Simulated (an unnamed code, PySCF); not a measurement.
Reaction R1 + R2 → P1, each structure at its B3LYP-D3(BJ)/def2-SVP stationary point, reached from a drawn start (curvature not checked).
R1, H6O7Si2 (SMILES O[Si](O)(O)O[Si](O)(O)O) (charge 0, multiplicity 1):
```xyz
15

O      2.8885     0.4896     0.4175
Si     1.4467    -0.3075     0.5068
O      1.4162    -1.4414    -0.6890
O      1.2804    -0.8890     2.0383
O      0.1531     0.7133     0.2865
Si    -1.3675     0.5185    -0.2959
O     -1.7960     1.8802    -1.1215
O     -1.2792    -0.8580    -1.2345
O     -2.5418     0.2191     0.8145
H      3.2894     0.5015    -0.4594
H      0.5248    -1.5716    -1.0605
H      2.0631    -1.3074     2.4145
H     -1.0686     2.3859    -1.5024
H     -2.1131    -1.3127    -1.4045
H     -2.8962     0.9796     1.2895
```
P1, FH11O9Si2 (SMILES F.O.O.O[Si](O)(O)O[Si](O)(O)O) (charge 0, multiplicity 1):
```xyz
23

O      1.89611     0.85355     0.36429
Si     0.27922     0.56379     0.11273
O     -0.08269     0.14816    -1.43051
O     -0.05877    -0.61795     1.23277
O     -0.66271     1.88312     0.43093
Si    -2.30863     1.80694     0.23108
O     -2.64810     1.54225    -1.35624
O     -2.70375     0.52335     1.22315
O     -3.10806     3.13947     0.75223
H      2.32552     1.45604    -0.25483
H      0.35354    -0.69089    -1.77013
H     -0.99162    -0.57014     1.51472
H     -1.95044     1.01389    -1.78727
H     -3.63682     0.28791     1.29135
H     -3.23188     3.84160     0.10266
F      2.58827    -2.99115    -0.15745
H      2.57100    -2.42108     0.65502
O      1.21038    -1.99413    -2.14880
H      1.62608    -2.44801    -1.37490
H      1.95861    -1.80881    -2.73204
O      2.43855    -1.49897     1.78001
H      2.66799    -0.61563     1.43450
H      1.46791    -1.40321     1.88671
```
R2, FH5O2 (SMILES F.O.O) (charge 0, multiplicity 1):
```xyz
8

F      0.33999    -1.43370    -0.91016
H     -0.47127    -0.96411    -0.66159
O      1.15025     0.67138     0.57269
H      1.21356    -0.10591    -0.02091
H      1.46016     0.33945     1.42684
O     -1.39836     0.14630    -0.04756
H     -1.68547     0.77173    -0.72786
H     -0.60896     0.57486     0.36835
```

P less R. No zero-point or thermal terms. One arrangement of each flexible species, with no search for the lowest. No counterpoise correction.

Frozen-core correlation throughout.

Programs: unnamed code (Gaussian orbitals); PySCF for the D3/D4 terms. All values are computed, each at the level named.

### Question
One of these levels gives -62.6 kJ/mol for the reaction energy. Which one is it?
A. r2SCAN-D4/def2-TZVPP
B. SCS-MP2/cc-pV(D+d)Z
C. MP2/cc-pV(D+d)Z
D. PBE0/def2-TZVPP

### Answer
D, PBE0/def2-TZVPP. The others give -74.0 (r2SCAN-D4/def2-TZVPP), -93.5 (MP2/cc-pV(D+d)Z), -84.6 (SCS-MP2/cc-pV(D+d)Z)

The unnamed code is a quantum-chemistry and plane-wave program.
